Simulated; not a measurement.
Computed with PBE-D3(BJ)/def2-SVP. No frequencies were computed at this level.

Input:
```yaml
crystal:
  periodic: [false, false, false]
  atoms:
    - { symbol: Ge, position_ang: [-0.000001, 0.0, 0.0] }
    - { symbol: Ge, position_ang: [-1.457355, -1.457339, 1.457577] }
    - { symbol: Ge, position_ang: [-1.457348, 1.457354, -1.457567] }
    - { symbol: Ge, position_ang: [1.457338, -1.457355, -1.45757] }
    - { symbol: Ge, position_ang: [1.457364, 1.457342, 1.457558] }
    - { symbol: Ge, position_ang: [-2.840658, -2.840632, -0.0709] }
    - { symbol: Ge, position_ang: [-2.840732, -0.071132, -2.840815] }
    - { symbol: Ge, position_ang: [-2.840711, 0.071162, 2.840835] }
    - { symbol: Ge, position_ang: [-2.840627, 2.840661, 0.070918] }
    - { symbol: Ge, position_ang: [-0.071161, -2.840732, -2.84082] }
    - { symbol: Ge, position_ang: [0.071135, -2.840722, 2.840832] }
    - { symbol: Ge, position_ang: [0.071145, 2.840722, -2.840832] }
    - { symbol: Ge, position_ang: [-0.071112, 2.840731, 2.840822] }
    - { symbol: Ge, position_ang: [2.840622, -2.840664, 0.070906] }
    - { symbol: Ge, position_ang: [2.840709, 0.07112, -2.840837] }
    - { symbol: Ge, position_ang: [2.840726, -0.071149, 2.840818] }
    - { symbol: Ge, position_ang: [2.840654, 2.840634, -0.070926] }
    - { symbol: Ge, position_ang: [-4.308894, -1.398316, -1.398218] }
    - { symbol: Ge, position_ang: [-4.30887, 1.39836, 1.39825] }
    - { symbol: Ge, position_ang: [-1.398368, -4.308869, -1.398222] }
    - { symbol: Ge, position_ang: [-1.398334, -1.398306, -4.309137] }
    - { symbol: Ge, position_ang: [-1.39829, 1.398321, 4.309145] }
    - { symbol: Ge, position_ang: [-1.398312, 4.308885, 1.398232] }
    - { symbol: Ge, position_ang: [1.398319, -4.308878, 1.398243] }
    - { symbol: Ge, position_ang: [1.398316, -1.39831, 4.30914] }
    - { symbol: Ge, position_ang: [1.398301, 1.398295, -4.30915] }
    - { symbol: Ge, position_ang: [1.398355, 4.308863, -1.398251] }
    - { symbol: Ge, position_ang: [4.308881, -1.398356, 1.398223] }
    - { symbol: Ge, position_ang: [4.308884, 1.398312, -1.398254] }
    - { symbol: Ge, position_ang: [-5.704296, 0.00003, 0.000019] }
    - { symbol: Ge, position_ang: [-0.000027, -5.704318, 0.000009] }
    - { symbol: Ge, position_ang: [-0.000016, -0.000009, -5.704466] }
    - { symbol: Ge, position_ang: [0.000023, 0.000011, 5.704466] }
    - { symbol: Ge, position_ang: [0.000034, 5.704318, -0.000012] }
    - { symbol: Ge, position_ang: [5.704297, -0.000029, -0.000021] }
    - { symbol: H, position_ang: [-3.722613, -3.722571, 0.836909] }
    - { symbol: H, position_ang: [-3.722769, 0.836729, -3.722628] }
    - { symbol: H, position_ang: [-3.722753, -0.836691, 3.722652] }
    - { symbol: H, position_ang: [-3.72258, 3.722611, -0.836883] }
    - { symbol: H, position_ang: [0.836687, -3.722772, -3.722641] }
    - { symbol: H, position_ang: [-0.836729, -3.722749, 3.722651] }
    - { symbol: H, position_ang: [-0.836715, 3.722758, -3.722646] }
    - { symbol: H, position_ang: [0.836752, 3.722765, 3.722633] }
    - { symbol: H, position_ang: [3.722579, -3.722612, -0.836894] }
    - { symbol: H, position_ang: [3.722747, -0.836741, -3.722649] }
    - { symbol: H, position_ang: [3.722784, 0.836701, 3.722621] }
    - { symbol: H, position_ang: [3.722623, 3.722574, 0.836869] }
    - { symbol: H, position_ang: [-5.190691, -2.292074, -2.2918] }
    - { symbol: H, position_ang: [-5.190651, 2.292129, 2.291836] }
    - { symbol: H, position_ang: [-2.292124, -5.190669, -2.291802] }
    - { symbol: H, position_ang: [-2.29203, -2.292003, -5.190896] }
    - { symbol: H, position_ang: [-2.29197, 2.292027, 5.190912] }
    - { symbol: H, position_ang: [-2.292054, 5.190692, 2.291818] }
    - { symbol: H, position_ang: [2.29207, -5.190686, 2.291819] }
    - { symbol: H, position_ang: [2.292006, -2.292008, 5.190905] }
    - { symbol: H, position_ang: [2.291994, 2.291984, -5.19092] }
    - { symbol: H, position_ang: [2.292108, 5.190661, -2.291835] }
    - { symbol: H, position_ang: [5.190666, -2.292121, 2.291808] }
    - { symbol: H, position_ang: [5.190676, 2.292066, -2.291843] }
    - { symbol: H, position_ang: [-6.661786, 0.836816, -0.83681] }
    - { symbol: H, position_ang: [-6.661788, -0.836745, 0.836856] }
    - { symbol: H, position_ang: [0.836762, -6.661783, -0.836839] }
    - { symbol: H, position_ang: [-0.836831, -6.661767, 0.83686] }
    - { symbol: H, position_ang: [0.836803, -0.836846, -6.661922] }
    - { symbol: H, position_ang: [-0.83685, 0.83682, -6.661915] }
    - { symbol: H, position_ang: [0.836858, 0.836837, 6.661916] }
    - { symbol: H, position_ang: [-0.836812, -0.836811, 6.661921] }
    - { symbol: H, position_ang: [0.836836, 6.661774, 0.836834] }
    - { symbol: H, position_ang: [-0.836768, 6.661777, -0.836854] }
    - { symbol: H, position_ang: [6.661793, 0.836749, 0.83681] }
    - { symbol: H, position_ang: [6.661778, -0.836821, -0.836854] }
basis:
  gaussian: { orbitals: def2-svp }
hamiltonian:
  xc: pbe
  dispersion: d3bj
relax:
  max_steps: 150
  f_tol: 0.02
scf:
  lower_state_search: "off"
```

Output:

```
Functional definition: PBE
these checks for a lower state are left out or cut short: stability, starts, cluster_reference, orbital_swaps, neighbouring_geometries, increment
14373 factors; their error is unknown
0.86 GiB of the device are held for the grids
76.10 GiB of device memory are held for the factors and their scratch space
mean field evaluation 1: about -1978191.1032 eV, gradient 1.1e2 eV
mean field evaluation 2: about -1978185.6095 eV, gradient 1.3e2 eV
mean field evaluation 4: about -1978204.0743 eV, gradient 1.2e1 eV
mean field evaluation 8: about -1978204.3042 eV, gradient 7.3e-1 eV
mean field evaluation 16: about -1978203.1950 eV, gradient 9.5e-3 eV
mean field -1978203.19501747 eV, -72697.6265426070 hartree, gradient 1.8e-6 eV, S^2 0.000000; 0 other end points of the search recorded, 0 dependent functions left out
reference -1978203.19513440 eV, -72697.6265469043 hartree; 578, 578 occupied and 722, 722 virtual orbitals, 14373 factors
relax step   1: F+E_penalty+E_count = -1978209.05801646 eV  Δ(F+E_penalty+E_count) = +0.000e0 eV  max|allowed force component| = 4.432e-1 eV/Å  Δτ_max = 0.0000 Å  (23 SCF iters, accepted)
these checks for a lower state are left out or cut short: stability, starts, cluster_reference, orbital_swaps, neighbouring_geometries, increment
14373 factors; their error is unknown
0.92 GiB of the device are held for the grids
76.04 GiB of device memory are held for the factors and their scratch space
mean field evaluation 32: about -1978203.3064 eV, gradient 3.5e-4 eV
mean field -1978203.30640485 eV, -72697.6306360178 hartree, gradient 7.6e-6 eV, S^2 0.000000; 0 other end points of the search recorded, 0 dependent functions left out
reference -1978203.30652018 eV, -72697.6306402561 hartree; 578, 578 occupied and 722, 722 virtual orbitals, 14373 factors
relax step   2: F+E_penalty+E_count = -1978209.25346728 eV  Δ(F+E_penalty+E_count) = -1.955e-1 eV  max|allowed force component| = 4.895e-1 eV/Å  Δτ_max = 0.1941 Å  (27 SCF iters, accepted)
these checks for a lower state are left out or cut short: stability, starts, cluster_reference, orbital_swaps, neighbouring_geometries, increment
14373 factors; their error is unknown
0.87 GiB of the device are held for the grids
76.08 GiB of device memory are held for the factors and their scratch space
mean field -1978203.78500237 eV, -72697.6482241521 hartree, gradient 3.6e-6 eV, S^2 0.000000; 0 other end points of the search recorded, 0 dependent functions left out
reference -1978203.78511803 eV, -72697.6482284025 hartree; 578, 578 occupied and 722, 722 virtual orbitals, 14373 factors
relax step   3: F+E_penalty+E_count = -1978209.71364269 eV  Δ(F+E_penalty+E_count) = -4.602e-1 eV  max|allowed force component| = 5.207e-2 eV/Å  Δτ_max = 0.1081 Å  (21 SCF iters, accepted)
these checks for a lower state are left out or cut short: stability, starts, cluster_reference, orbital_swaps, neighbouring_geometries, increment
14373 factors; their error is unknown
0.87 GiB of the device are held for the grids
76.09 GiB of device memory are held for the factors and their scratch space
mean field -1978203.79523218 eV, -72697.6486000908 hartree, gradient 4.3e-6 eV, S^2 0.000000; 0 other end points of the search recorded, 0 dependent functions left out
reference -1978203.79534797 eV, -72697.6486043461 hartree; 578, 578 occupied and 722, 722 virtual orbitals, 14373 factors
relax step   4: F+E_penalty+E_count = -1978209.71540782 eV  Δ(F+E_penalty+E_count) = -1.765e-3 eV  max|allowed force component| = 5.269e-3 eV/Å  Δτ_max = 0.0087 Å  (24 SCF iters, accepted)
Total energy: -1978209.71552361 eV, -72697.8661667880 hartree
Atom 0 at     0.000001    -0.000000     0.000000 Å, force    -0.000001     0.000000    -0.000000 eV/Å
Atom 1 at    -1.420071    -1.420059     1.420098 Å, force     0.002674     0.002674    -0.002686 eV/Å
Atom 2 at    -1.420064     1.420073    -1.420088 Å, force     0.002674    -0.002674     0.002686 eV/Å
Atom 3 at     1.420056    -1.420078    -1.420095 Å, force    -0.002675     0.002676     0.002688 eV/Å
Atom 4 at     1.420081     1.420065     1.420083 Å, force    -0.002675    -0.002676    -0.002688 eV/Å
Atom 5 at    -2.831262    -2.831233    -0.015256 Å, force     0.000506     0.000505     0.002733 eV/Å
Atom 6 at    -2.831261    -0.015303    -2.831241 Å, force     0.000503     0.002766     0.000506 eV/Å
Atom 7 at    -2.831240     0.015334     2.831260 Å, force     0.000503    -0.002766    -0.000506 eV/Å
Atom 8 at    -2.831233     2.831262     0.015273 Å, force     0.000506    -0.000505    -0.002733 eV/Å
Atom 9 at    -0.015339    -2.831256    -2.831245 Å, force     0.002768     0.000502     0.000505 eV/Å
Atom 10 at     0.015311    -2.831245     2.831256 Å, force    -0.002768     0.000503    -0.000506 eV/Å
Atom 11 at     0.015320     2.831246    -2.831256 Å, force    -0.002768    -0.000503     0.000506 eV/Å
Atom 12 at    -0.015291     2.831255     2.831247 Å, force     0.002768    -0.000502    -0.000505 eV/Å
Atom 13 at     2.831232    -2.831263     0.015264 Å, force    -0.000506     0.000505    -0.002733 eV/Å
Atom 14 at     2.831242     0.015294    -2.831261 Å, force    -0.000503    -0.002766     0.000505 eV/Å
Atom 15 at     2.831260    -0.015323     2.831242 Å, force    -0.000503     0.002766    -0.000505 eV/Å
Atom 16 at     2.831264     2.831233    -0.015285 Å, force    -0.000506    -0.000505     0.002733 eV/Å
Atom 17 at    -4.266732    -1.412074    -1.412051 Å, force    -0.000967    -0.001897    -0.001907 eV/Å
Atom 18 at    -4.266707     1.412118     1.412083 Å, force    -0.000967     0.001897     0.001907 eV/Å
Atom 19 at    -1.412122    -4.266714    -1.412057 Å, force    -0.001897    -0.000966    -0.001907 eV/Å
Atom 20 at    -1.412113    -1.412090    -4.266735 Å, force    -0.001898    -0.001899    -0.000947 eV/Å
Atom 21 at    -1.412069     1.412105     4.266744 Å, force    -0.001898     0.001899     0.000947 eV/Å
Atom 22 at    -1.412067     4.266730     1.412067 Å, force    -0.001897     0.000966     0.001907 eV/Å
Atom 23 at     1.412077    -4.266725     1.412073 Å, force     0.001897    -0.000966     0.001908 eV/Å
Atom 24 at     1.412098    -1.412090     4.266740 Å, force     0.001899    -0.001899     0.000946 eV/Å
Atom 25 at     1.412083     1.412075    -4.266749 Å, force     0.001899     0.001899    -0.000946 eV/Å
Atom 26 at     1.412112     4.266710    -1.412081 Å, force     0.001897     0.000966    -0.001908 eV/Å
Atom 27 at     4.266718    -1.412114     1.412057 Å, force     0.000968    -0.001897     0.001907 eV/Å
Atom 28 at     4.266721     1.412069    -1.412087 Å, force     0.000968     0.001897    -0.001907 eV/Å
Atom 29 at    -5.688291     0.000030     0.000019 Å, force    -0.005261     0.000000     0.000000 eV/Å
Atom 30 at    -0.000031    -5.688291     0.000009 Å, force     0.000000    -0.005262    -0.000000 eV/Å
Atom 31 at    -0.000020    -0.000009    -5.688297 Å, force     0.000000    -0.000000    -0.005269 eV/Å
Atom 32 at     0.000019     0.000011     5.688298 Å, force     0.000000     0.000000     0.005269 eV/Å
Atom 33 at     0.000030     5.688291    -0.000012 Å, force     0.000000     0.005262     0.000000 eV/Å
Atom 34 at     5.688291    -0.000030    -0.000020 Å, force     0.005261    -0.000000    -0.000000 eV/Å
Atom 35 at    -3.724180    -3.724142     0.906643 Å, force     0.000204     0.000204    -0.003203 eV/Å
Atom 36 at    -3.724190     0.906592    -3.724141 Å, force     0.000205    -0.003200     0.000194 eV/Å
Atom 37 at    -3.724174    -0.906553     3.724165 Å, force     0.000205     0.003200    -0.000194 eV/Å
Atom 38 at    -3.724148     3.724181    -0.906618 Å, force     0.000204    -0.000204     0.003203 eV/Å
Atom 39 at     0.906545    -3.724193    -3.724150 Å, force    -0.003200     0.000205     0.000194 eV/Å
Atom 40 at    -0.906584    -3.724170     3.724162 Å, force     0.003200     0.000204    -0.000194 eV/Å
Atom 41 at    -0.906571     3.724180    -3.724156 Å, force     0.003200    -0.000205     0.000194 eV/Å
Atom 42 at     0.906610     3.724185     3.724142 Å, force    -0.003200    -0.000205    -0.000194 eV/Å
Atom 43 at     3.724143    -3.724185    -0.906629 Å, force    -0.000204     0.000204     0.003203 eV/Å
Atom 44 at     3.724165    -0.906605    -3.724164 Å, force    -0.000205     0.003200     0.000194 eV/Å
Atom 45 at     3.724202     0.906565     3.724137 Å, force    -0.000205    -0.003200    -0.000194 eV/Å
Atom 46 at     3.724187     3.724146     0.906604 Å, force    -0.000204    -0.000204    -0.003203 eV/Å
Atom 47 at    -5.151362    -2.323338    -2.323299 Å, force    -0.000191     0.001279     0.001274 eV/Å
Atom 48 at    -5.151321     2.323393     2.323335 Å, force    -0.000191    -0.001279    -0.001274 eV/Å
Atom 49 at    -2.323397    -5.151335    -2.323303 Å, force     0.001279    -0.000191     0.001274 eV/Å
Atom 50 at    -2.323372    -2.323337    -5.151370 Å, force     0.001272     0.001271    -0.000182 eV/Å
Atom 51 at    -2.323311     2.323361     5.151387 Å, force     0.001271    -0.001271     0.000182 eV/Å
Atom 52 at    -2.323328     5.151358     2.323319 Å, force     0.001279     0.000191    -0.001274 eV/Å
Atom 53 at     2.323344    -5.151352     2.323321 Å, force    -0.001279    -0.000191    -0.001274 eV/Å
Atom 54 at     2.323347    -2.323343     5.151379 Å, force    -0.001271     0.001271     0.000182 eV/Å
Atom 55 at     2.323335     2.323319    -5.151394 Å, force    -0.001271    -0.001271    -0.000182 eV/Å
Atom 56 at     2.323381     5.151326    -2.323337 Å, force    -0.001279     0.000191     0.001274 eV/Å
Atom 57 at     5.151337    -2.323385     2.323308 Å, force     0.000191     0.001279    -0.001274 eV/Å
Atom 58 at     5.151347     2.323330    -2.323342 Å, force     0.000191    -0.001279     0.001274 eV/Å
Atom 59 at    -6.605304     0.890546    -0.890500 Å, force     0.000715     0.003326    -0.003328 eV/Å
Atom 60 at    -6.605306    -0.890475     0.890545 Å, force     0.000715    -0.003326     0.003328 eV/Å
Atom 61 at     0.890474    -6.605312    -0.890512 Å, force     0.003327     0.000715    -0.003329 eV/Å
Atom 62 at    -0.890543    -6.605298     0.890536 Å, force    -0.003327     0.000715     0.003329 eV/Å
Atom 63 at     0.890488    -0.890532    -6.605314 Å, force     0.003324    -0.003324     0.000718 eV/Å
Atom 64 at    -0.890535     0.890511    -6.605310 Å, force    -0.003324     0.003324     0.000718 eV/Å
Atom 65 at     0.890543     0.890523     6.605309 Å, force     0.003324     0.003324    -0.000718 eV/Å
Atom 66 at    -0.890498    -0.890501     6.605317 Å, force    -0.003324    -0.003324    -0.000718 eV/Å
Atom 67 at     0.890548     6.605302     0.890506 Å, force     0.003327    -0.000715     0.003329 eV/Å
Atom 68 at    -0.890481     6.605308    -0.890531 Å, force    -0.003327    -0.000715    -0.003329 eV/Å
Atom 69 at     6.605313     0.890478     0.890498 Å, force    -0.000715     0.003326     0.003328 eV/Å
Atom 70 at     6.605297    -0.890549    -0.890541 Å, force    -0.000715    -0.003326    -0.003328 eV/Å
Dipole moment:    -0.000000     0.000000     0.000000 e Å
Checks for a lower state left out: stability, starts, cluster_reference, orbital_swaps, neighbouring_geometries, increment
```
